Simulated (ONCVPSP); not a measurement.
## Zn (Z = 30): excitation energies, all-electron against ONCV

- Element: zinc
- Generator: ONCVPSP 4.0.1
- Type: optimised norm-conserving Vanderbilt (ONCV)
- Functional: PBE
- Relativity: fully relativistic
- Frozen core: [Ne]
- Valence charge: 20
- Reference configuration: 3s2 3p6 3d10 4s2
- Partial waves: 3s+4s: rc 0.95 bohr, ncon 3, nbas 6, qcut 13.9 1/bohr, 2 projectors; 3p: rc 0.95 bohr, ncon 3, nbas 6, qcut 18.1 1/bohr, 2 projectors, debl 0.7 Ha; 3d: rc 0.75 bohr, ncon 3, nbas 6, qcut 13.4 1/bohr, 2 projectors, debl 1.5 Ha
- Local potential: polynomial inside 0.55 bohr (lpopt 1, dvloc0 -1 Ha)
- Core correction: Teter function fitted to the true core (icmod 2), fcfact 1.22

Open shells are filled in proportion to 2j + 1.

In the p channel the program set the typed energies aside and used -3.027, 0.250 Ha (j = l + 1/2; the other j can differ).

Energies are relative to the spin-unpolarised reference configuration 3s2 3p6 3d10 4s2; without spin polarisation the order of configurations can differ from experiment.

```tsv
valence configuration	charge	ΔE all-electron (eV)	error AE − PS (meV)
3s2 3p6 3d10 4s1	+1	9.889	+0.8
3s2 3p6 3d10 4s0	+2	28.332	+2.7
3s2 3p6 3d9 4s0	+3	68.865	-16
3s2 3p6 3d10 4s1.5	+0.5	3.941	+0.3
```

Cost: the ONCVPSP run behind this took 5.3 s (wall time) on one thread (processor not recorded).
